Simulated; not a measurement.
Species: Pa+. Configuration: [Rn] 5f2 6d1 7s1 (not the ground configuration). All-electron calculation, scalar-relativistic Kohn-Sham, LDA (Slater exchange, Perdew-Wang correlation), spin-polarised, spherical densities, point nucleus; open shells are filled with parallel spins first (spin-orbit coupling, left out, can overturn this in heavy ions). Program: a radial shooting solver on a logarithmic mesh with Libxc functionals.

Radial electron density D(r) = 4 pi r^2 rho(r):

r (bohr)  D(r) (e/bohr)  spin D(r)
0.002706          67.67    0.00152
0.003697          89.72    0.00187
0.005091          111.9    0.00202
0.007011          127.5    0.00173
0.009655          130.3   0.000823
0.01319           121.6  -0.000393
0.01816           115.2  -0.000874
0.02502           131.9   0.000835
0.03445           166.7    0.00427
0.04706           176.1    0.00678
0.06481           148.1     0.0123
0.08925           148.5     0.0363
0.1229            170.7     0.0937
0.1679            128.2      0.211
0.2312            106.4      0.348
0.3185            120.1      0.221
0.4386            69.02     0.0112
0.5991            40.03      0.346
0.8251            30.80       1.11
1.136             15.75       1.52
1.565             9.256       1.25
2.138             4.765      0.970
2.944             1.674      0.871
4.054            0.5772      0.515
5.583            0.1311      0.130
7.627           0.01111     0.0111
10.5          0.0002094   0.000209

D(r) has 4 maxima, at r = 0.00877, 0.0431, 0.120, 0.296 bohr, and minima at 0.0176, 0.0761, 0.212 bohr, inside which lie 1.85, 10.87, 30.04 electrons.

Run time: the run behind this needed 0.5 s of wall time on one thread (processor not recorded).
